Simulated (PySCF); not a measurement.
Isomers of C4H9PSe, one conformer each; single-point electronic energies without zero-point terms and without any empirical dispersion term.

Computed with PySCF at PBE0/pcSseg-1, non-relativistic, each on one gas-phase PBE0-D3(BJ)/def2-SVP geometry that isn't relaxed in the solvent. The solvent is an IEF-PCM continuum (van der Waals radii × 1.2). Only the electrostatic response of the medium enters. Spin–orbit coupling is left out although an atom past zinc is present.

| isomer | relative energy, gas (kcal/mol) | dipole (D) |
| --- | --- | --- |
| `C/C=C/[P@@H](C)=[Se]` | 0.0 | 4.58 |
| `C[C@@H]1C[P@@]1(C)=[Se]` | 4.6 | 4.82 |

Question: How do the relative energies look in dimethylsulfoxide (ε = 46.83)?

Answer: 
```csv
isomer,"relative energy, solvent (kcal/mol)",E(solvent) − E(gas) (kcal/mol),dipole in solvent (D)
`C/C=C/[P@@H](C)=[Se]`,0.0,-8.4,6.62
`C[C@@H]1C[P@@]1(C)=[Se]`,4.6,-8.4,7.09
```

The order is unchanged. Conformers: `[CH3:1]/[CH:2]=[CH:3]/[P@@H:4]([CH3:5])=[Se:6]` with C2–C3–P4–C5 -129°. The gains span 0.0 kcal/mol, the gas-phase energies 4.6 kcal/mol.

Time and hardware: 4 timed runs behind this (PBE0/pcSseg-1 NMR shielding; inputs of 15 atoms) took 15 to 24 s of wall time each, on one thread of AMD EPYC 9R14 or Arm Neoverse V2. The hosts were shared with other jobs.
